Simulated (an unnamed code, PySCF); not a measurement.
Species: fluoride with 4 HF, H$_{4}$F$_{5}$, charge -1, multiplicity 1. It need not be the lowest isomer of its formula. 
Coordinates optimised at B3LYP-D3(BJ)/def2-TZVP (unnamed code):
```xyz
9

F      0.0000     0.0000     0.0000
F      1.2178     1.5652     1.5083
H      0.7482     0.9617     0.9267
F     -2.4552     0.3103     0.2884
H     -1.5085     0.1907     0.1772
F      0.6245     0.4715    -2.3654
H      0.3837     0.2897    -1.4533
F      0.6129    -2.3470     0.5687
H      0.3766    -1.4420     0.3494
```
Charge -1, spin multiplicity 1.

Total electronic energies in hartree. Valence correlation only, unless marked. No spin-orbit coupling. Non-relativistic. CBS(X,Y): correlation extrapolated as X^-3; Hartree-Fock from the larger set. The bracket is a focal-point correction in the basis named.

```json
[
 {"level": "PBE-D4/def2-TZVPD", "program": "unnamed code + dftd4", "energy (Eh)": "-501.56899"},
 {"level": "BLYP-D3(BJ)/def2-TZVPD", "program": "unnamed code + dftd3", "energy (Eh)": "-502.00883"},
 {"level": "BLYP-D4/def2-TZVPD", "program": "unnamed code + dftd4", "energy (Eh)": "-502.00874"},
 {"level": "B97M-V/def2-TZVPD", "program": "unnamed code", "energy (Eh)": "-501.83754"},
 {"level": "PBE0-D3(BJ)/def2-TZVPD", "program": "unnamed code + dftd3", "energy (Eh)": "-501.55960"},
 {"level": "BHLYP/def2-TZVPD", "program": "unnamed code", "energy (Eh)": "-501.84235"},
 {"level": "TPSSh-D3(BJ)/def2-TZVPD", "program": "PySCF + dftd3", "energy (Eh)": "-502.00877"},
 {"level": "LC-wPBE-D3(BJ)/def2-TZVPD", "program": "unnamed code + dftd3", "energy (Eh)": "-501.79029"},
 {"level": "wB97X/def2-TZVPD", "program": "unnamed code", "energy (Eh)": "-501.92844"},
 {"level": "MP2/aug-cc-pVDZ", "program": "unnamed code", "energy (Eh)": "-500.86756"},
 {"level": "SCS-MP2/aug-cc-pVTZ", "program": "unnamed code", "energy (Eh)": "-501.25284"},
 {"level": "CCSD(T)/6-31G", "program": "unnamed code", "energy (Eh)": "-500.17531"},
 {"level": "CCSD(T)/aug-cc-pVTZ", "program": "unnamed code", "energy (Eh)": "-501.32919"},
 {"level": "RI-MP2/CBS(aug-cc-pVTZ,aug-cc-pVQZ)+[CCSD(T)-MP2]/aug-cc-pVDZ", "program": "unnamed code", "energy (Eh)": "-501.5459"},
 {"level": "RI-MP2/CBS(aug-cc-pVTZ,aug-cc-pVQZ)+[CCSD(T)-MP2]/aug-cc-pVTZ", "program": "unnamed code", "energy (Eh)": "-501.5500"}
]
```

Totals of different functionals don't rank their quality; only differences between species are comparable.
